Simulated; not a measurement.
Values are calculated unless marked as measured or tabulated.
Question: All-electron atom: Lr I in [Rn] 5f14 7s2 7p1. Code: a radial shooting solver on a logarithmic mesh with Libxc functionals. Model: Dirac Kohn-Sham, PBE, spin-unpolarised, spherical densities, point nucleus; open shells are shared between the two j in proportion to 2j + 1. Some entries of the table are withheld. Estimate them.

orbital      occ.  eigenvalue (hartree)  <r^2> (bohr^2)  r(max) (bohr)
1s1/2           2             -5653.891       0.0001856       0.006450
2s1/2           2             -1104.504        0.002683        0.04032
2p1/2           2             -1067.776             (1)        0.02769
2p3/2           4             -816.1785             (2)        0.03820
3s1/2           2             -288.3987         0.01752         0.1148
3p1/2           2             -271.9091         0.01556         0.1056
3p3/2           4             -212.2301         0.02157         0.1261
3d3/2           4             -187.7401         0.01595        0.09608
3d5/2           6             -176.5894         0.01750         0.1013
4s1/2           2             -78.14218         0.07953         0.2545
4p1/2           2             -70.51450         0.07830         0.2498
4p3/2           4             -54.09915          0.1035         0.2882
4d3/2           4             -42.50460          0.1000         0.2746
4d5/2           6             -39.65359          0.1075         0.2850
4f5/2           6             -24.37673             (3)         0.2365
4f7/2           8             -23.57097             (4)         0.2409
5s1/2           2             -18.33891          0.3204         0.5147
5p1/2           2             -15.15238          0.3399         0.5242
5p3/2           4             -10.79392          0.4501         0.5999
5d3/2           4              -6.24479          0.5361         0.6309
5d5/2           6              -5.60910          0.5806         0.6541
6s1/2           2              -2.68386           1.539          1.072
6p1/2           2              -1.71810           1.906          1.156
6p3/2           4              -1.03789           2.840          1.379
5f5/2           6              -0.56583             (5)         0.7561
5f7/2           8              -0.46841             (6)         0.7726
7s1/2           2              -0.23977           12.60          2.834
7p1/2    0.333333              -0.09998           22.46            (7)
7p3/2    0.666667              -0.06053           35.49            (8)

Answer: 
(1) 2p1/2 <r^2> (bohr^2): 0.001798
(2) 2p3/2 <r^2> (bohr^2): 0.002953
(3) 4f5/2 <r^2> (bohr^2): 0.09573
(4) 4f7/2 <r^2> (bohr^2): 0.09914
(5) 5f5/2 <r^2> (bohr^2): 1.159
(6) 5f7/2 <r^2> (bohr^2): 1.253
(7) 7p1/2 r(max) (bohr): 3.617
(8) 7p3/2 r(max) (bohr): 4.498

The run behind this took 0.33 s (wall time) on one thread (processor not recorded).
